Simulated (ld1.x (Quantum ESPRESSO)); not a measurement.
# How hard is this Pu (Z = 94) TM potential?

plutonium, norm-conserving Troullier–Martins (Kleinman–Bylander form), made with ld1.x (Quantum ESPRESSO) 7.5 (LDA (PZ), scalar-relativistic). Core [Xe] 4f14 5d10, reference 5f6 6s2 6p6 6d0 7s2 7p0. Waves: 6s (bound): rc 1.35 bohr; 6p (bound): rc 1.65 bohr; 6d (bound, empty): rc 2.80 bohr; 5f (bound): rc 1.40 bohr. Local part: all-electron potential smoothed inside 1.95 bohr (lloc = -1). Core correction: Bessel-smoothed model core, default radius (core density twice the valence density).

Occupied shells without a wave of their own: 7s. They enter only through the test configuration that unscreens the potential, and ld1.x also counts them in the model core charge.

The pseudo-atom Hamiltonian at the reference potential is diagonalised in spherical Bessel functions j_l(qr) that vanish at 20 bohr, with q² up to the cutoff. All-electron valence levels (Ry): 6s -3.6199, 7s -0.2971, 6p -1.6564, 7p -0.0755, 6d -0.1095, 5f -0.1562.

Problem. How do the lowest levels (Ry) of each channel move with the cutoff, and are there ghosts?

Solution.

```csv
cutoff (Ry),s #1,s #2,p #1,p #2,p #3,d #1,d #2,f #1,Σ f·Δε (mRy)
8,-3.0939,-0.2484,-1.5771,-0.0725,0.0563,-0.1054,0.0571,0.0976,3152.5
12,-3.3349,-0.2677,-1.5826,-0.0733,0.0560,-0.1094,0.0566,0.0976,2598.4
18,-3.5395,-0.2882,-1.6213,-0.0746,0.0555,-0.1095,0.0566,0.0975,1916.1
30,-3.5839,-0.2931,-1.6531,-0.0761,0.0550,-0.1095,0.0566,0.0975,1626.4
40,-3.5967,-0.2953,-1.6535,-0.0761,0.0550,-0.1095,0.0566,0.0974,1593.2
50,-3.6129,-0.2981,-1.6553,-0.0763,0.0550,-0.1095,0.0566,0.0971,1542.7
60,-3.6174,-0.2990,-1.6562,-0.0764,0.0549,-0.1095,0.0566,0.0947,1512.6
80,-3.6180,-0.2991,-1.6563,-0.0764,0.0549,-0.1095,0.0566,-0.0865,422.9
110,-3.6197,-0.2994,-1.6564,-0.0764,0.0549,-0.1095,0.0566,-0.1525,21.9
140,-3.6199,-0.2994,-1.6564,-0.0764,0.0549,-0.1095,0.0566,-0.1560,0.9
180,-3.6199,-0.2994,-1.6564,-0.0764,0.0549,-0.1095,0.0566,-0.1561,0.3
400,-3.6199,-0.2994,-1.6564,-0.0764,0.0549,-0.1095,0.0566,-0.1561,0.0
```

Result: no extra level below or beside the all-electron valence levels (s, p, d, f tested); 10 mRy is reached at 120 Ry and 1 mRy at 140 Ry.

ld1.x takes every shell without a wave as core, so the model core holds the 7s electrons as well and exchange and correlation see them twice. This cancels in the reference configuration, but the file is broken for other ones, and its errors say nothing about a proper core correction. Its largest configuration-test error is -967 meV.

The calculation behind this needed 3.8 s on one thread (processor not recorded).
